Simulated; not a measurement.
All-electron atom: Sc IV in [Ar].

Method: Dirac Kohn-Sham, BLYP, spin-unpolarised, spherical densities, point nucleus; computed with a radial shooting solver on a logarithmic mesh with Libxc functionals.

Energy parts (hartree):
total: -762.67770
kinetic: 769.47859
electron-nucleus: -1791.16745
Hartree: 297.35286
exchange-correlation: -38.34170

Orbitals (lengths in bohr, moments of r in powers of bohr; <r^-3> diverges for s and p1/2; r(max) is where P^2 peaks):
orbital  occ.  eigenvalue (hartree)   r(max)      <r^4>  <r^-3>
1s1/2       2             -162.8387  0.04780  0.0001326       -
2s1/2       2             -18.64788   0.2837    0.03451       -
2p1/2       2             -15.60429   0.2308    0.02780       -
2p3/2       4             -15.43356   0.2329    0.02862   220.1
3s1/2       2              -3.16753   0.9191      2.623       -
3p1/2       2              -2.38150   0.9505      3.734       -
3p3/2       4              -2.36138   0.9565      3.826   26.09

The highest occupied level is 3p3/2 at -64.257 eV. The density falls to 0.001 e/bohr^3 at r = 2.74 bohr.

Run time: the calculation behind this needed 0.06 s of wall time on one thread (processor not recorded).
